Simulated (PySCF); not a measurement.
Species: C5H12Si.
Geometry (PBE0-D3(BJ)/def2-SVP, Å), atoms numbered from 1 in this order:
```xyz
18
C5H12Si angstrom
C      2.2968   -0.8311    0.0092
C      1.1777    0.0626   -0.4754
C     -0.1502   -0.5698   -0.9402
C     -0.9064    0.6120   -0.2827
Si    -2.5302    0.2827    0.6086
C      0.3728    0.8929    0.5457
H      3.1333   -0.2415    0.4170
H      2.6948   -1.4540   -0.8079
H      1.9439   -1.5076    0.8048
H      1.5497    0.7353   -1.2676
H     -0.3380   -1.5218   -0.4142
H     -0.2982   -0.7379   -2.0179
H     -1.0567    1.4172   -1.0217
H     -3.0127    1.5035    1.3286
H     -2.3320   -0.8103    1.6137
H     -3.5949   -0.1489   -0.3517
H      0.3459    0.3923    1.5290
H      0.6601    1.9437    0.7034
```

Computed with PySCF at PBE0/pcSseg-1 and CAM-B3LYP/def2-SVPD, non-relativistic, on one gas-phase PBE0-D3(BJ)/def2-SVP geometry that isn't relaxed in the solvent. The solvent is an IEF-PCM continuum (cavity from Bondi-type radii × 1.2). The model holds no explicit solvent molecules, cavitation or dispersion.

Gas phase at PBE0/pcSseg-1: HOMO -7.88 eV, LUMO 1.00 eV, dipole 1.11 D.

Task: What does the continuum do to the energy, the frontier levels and the dipole at PBE0/pcSseg-1 in chloroform and water?

Result: 
| solvent | ε | E(solvent) − E(gas) (kcal/mol) | polarisation term (kcal/mol) | distortion of the solute (kcal/mol) | HOMO (eV) | LUMO (eV) | dipole (D) |
| --- | --- | --- | --- | --- | --- | --- | --- |
| chloroform | 4.711 | -0.56 | -0.59 | 0.03 | -7.76 | 1.07 | 1.28 |
| water | 78.36 | -0.78 | -0.85 | 0.07 | -7.73 | 1.08 | 1.34 |

Polarisation term: ½ Σ q·V over the induced surface charges. Distortion: the rise of the solute's own energy as its density leaves the gas-phase optimum. From chloroform to water the lowering changes by a factor 1.40, Onsager's factor (ε − 1)/(2ε + 1) by 1.38 and ε itself by 16.6.

Task: Which radius a makes the point-dipole formula ΔE = −[(ε − 1)/(2ε + 1)]·μ²/a³ give the value in water, with the gas-phase dipole?

Result: μ = 0.437 au and |ΔE| = 0.00125 Eh give a = 2.23 Å; the farthest nucleus lies 3.62 Å from the centroid of the nuclei, so such a sphere wouldn't even hold the nuclei. The formula assumes a rigid point dipole at the centre of a sphere.

Task: Give the dipole vector in the frame of the coordinates (D, pointing from negative to positive charge), gas and water.

Result: Gas (0.98, 0.16, -0.50), solvent (1.17, 0.21, -0.61). Its length changes by +20 % and its direction by less than 1°.

Gas phase at CAM-B3LYP/def2-SVPD: HOMO -9.20 eV, LUMO 1.27 eV, dipole 1.08 D.

Task: What does the continuum do to the energy, the frontier levels and the dipole at CAM-B3LYP/def2-SVPD in chloroform?

Result: 
```csv
solvent,ε,E(solvent) − E(gas) (kcal/mol),polarisation term (kcal/mol),distortion of the solute (kcal/mol),HOMO (eV),LUMO (eV),dipole (D)
chloroform,4.711,-0.60,-0.65,0.05,-9.07,1.38,1.27
```

Task: How does the static polarisability (CAM-B3LYP/def2-SVPD, frozen core, with the continuum's full static response) change?

Result: 
| medium | isotropic (au) | principal values (au) | ⟨r²⟩ of the electrons (bohr²) |
| --- | --- | --- | --- |
| gas | 86.9 | 77.3, 81.3, 102.1 | 974.8 |
| chloroform | 107.7 | 98.6, 103.1, 121.3 | 975.2 |

The isotropic value in chloroform is 1.24 times the gas-phase one; no cavity-field correction is applied. ⟨r²⟩ is taken about the centre of nuclear charge.

Wall-clock times with 18 atoms in the input: PBE0/pcSseg-1 NMR shielding (3 runs), 21 to 22 s each; TDDFT CAM-B3LYP/def2-SVPD (2 runs), 45 s to 3.8 min each. They ran on one thread of Arm Neoverse V1. This isn't a like-for-like benchmark. The hosts were shared with other jobs.
